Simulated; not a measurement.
A set of 12 reactions (group exchange), with CCSD(T)/CBS values in kJ/mol:

| reaction | ΔE |
| --- | --- |
| `[OH][Al]1[CH2][CH]1[SiH3]` + `C[O][AlH][NH2]` → `C[O][Al]([NH2])[SiH3]` + `[OH][Al]1[CH2][CH2]1` | 19.3 |
| `O/C(F)=C\Br` + CH₄ → `C/C(O)=C/Br` + H–F | -53.2 |
| `C[O][GeH]([CH3])[SH]` + SiH₄ → `C[O][GeH]([CH3])[SiH3]` + H₂S | 48.8 |
| `B[SiH](F)S` + `C#COC` → `CO[SiH](F)S` + `BC#C` | -269.8 |
| `C#[C][Zr]([OH])([OH])[Cl]` + `c1ccccc1` → `[OH][Zr]([OH])([Cl])[c]1ccccc1` + `C#C` | 64.9 |
| `CC(C)=N[SiH3]` + `F/C=C\CF` → `F/C=C(\[SiH3])CF` + `CC(C)=N` | 24.8 |
| `CC(C)=N[SiH3]` + `BC=S` → `BC(C)=S` + `C/C=N\[SiH3]` | -13.8 |
| `CO[SiH2]P` + `C#N` → `N#C[SiH2]P` + CH₃OH | 50.8 |
| `[GaH2][I]` + `CO[CH2][AlH][CH3]` → `CO[CH2][AlH][GaH2]` + `CI` | 135.8 |
| `C[O][GeH]([Cl])[SeH]` + `C1OCS1` → `[SeH]C1OCS1` + `C[O][GeH2][Cl]` | 106.9 |
| `CCC(N)F` + `CC[Si]C` → `CC[Si]CC` + `CC(N)F` | 13.4 |
| `[SiH3][SiH2][GeH2][GeH2][SiH2][GeH3]` + `[SiH3][SiH3]` → `[SiH3][SiH2][GeH2][SiH2][GeH3]` + `[SiH3][SiH2][GeH3]` | 18.1 |

Isolated molecules relaxed with PBE0-D4/def2-TZVP; ΔE leaves out vibrations. CBS: MP2 limit from def2 TZ/QZ plus the TZ coupled-cluster correction, frozen cores. This one scheme is used for every species. Double bonds are as drawn, so ΔE can hold a change between cis and trans. DFT in def2-TZVPP. B3LYP here is the variant with VWN-RPA as its local correlation; programs differ in this. def2 core potentials past Kr. For Br, Ga, Ge, I, Se, Zr outer-core shells are correlated without core-valence functions, which leaves a few kJ/mol of doubt a bond. Scalar relativity is left out up to krypton. One conformer a species, not always the lowest. Close contacts that the SMILES don't draw, and that count in the energies: H···Al 1.90 Å in `[OH][Al]1[CH2][CH]1[SiH3]`; S···B 2.08 Å in `B[SiH](F)S`; S···B 2.17 Å in `BC=S`; S···B 2.13 Å in `BC(C)=S`.

Problem. Give the mean, mean absolute and largest difference (level minus CCSD(T)/CBS, kJ/mol) for: PBE-D4, r2SCAN-D4, PBE0-D4, B3LYP-D4, ωB97X-V, ωB97M-V, B2PLYP, B3LYP, HF/def2-TZVPP, CCSD/def2-TZVPP, CCSD(T)/def2-TZVPP, SCS-MP2/def2-QZVPP, HF/CBS(def2), CCSD/CBS(def2). (An estimate is asked.)

Solution. Computed: 
```tsv
level	mean	mean absolute	largest
PBE-D4	2.7	10.4	59.0
r2SCAN-D4	4.5	6.6	25.2
PBE0-D4	3.1	7.6	40.6
B3LYP-D4	2.1	4.9	18.2
ωB97X-V	3.3	4.9	19.6
ωB97M-V	4.3	4.7	17.8
B2PLYP	2.2	4.8	15.3
B3LYP	2.5	8.2	24.5
HF/def2-TZVPP	2.6	16.9	-58.1
CCSD/def2-TZVPP	0.3	2.5	7.9
CCSD(T)/def2-TZVPP	0.5	2.1	6.3
SCS-MP2/def2-QZVPP	1.0	3.4	-11.3
HF/CBS(def2)	2.5	17.1	-61.1
CCSD/CBS(def2)	-0.1	2.4	-10.1
```

The largest T1 diagnostic in the set is 0.021, for `BC=S` (customary mark 0.02).

CCSD(T)/CBS is a level of theory with its own doubt, and the functionals carry their triple-zeta basis error, so these figures describe this set and don't rank the functionals.

Wall-clock times of runs on species here (2 to 20 atoms): PBE-D4/def2-TZVPP single point (47 runs), 0.2 to 12 s each on 2 to 6 threads, plus one NVIDIA H100 GPU for 5 of the runs; wB97X-V/def2-TZVPP single point (47 runs), 0.4 to 36 s each on 2 to 6 threads, plus one NVIDIA H100 GPU for 5 of the runs; CCSD(T)/def2-QZVPP single point (11 runs), 0.75 s to 3.9 min each on 2 to 4 threads, plus one NVIDIA H100 GPU for 2 of the runs; PBE0-D4/def2-TZVP vibrational analysis (29 runs), 1.2 s to 4.8 min each on 2 to 4 threads, plus one NVIDIA H100 GPU for 2 of the runs. They ran on various AMD EPYC, Arm Neoverse and Intel Xeon processors (where recorded). Some hosts and some GPUs were shared, and the program was a development build.
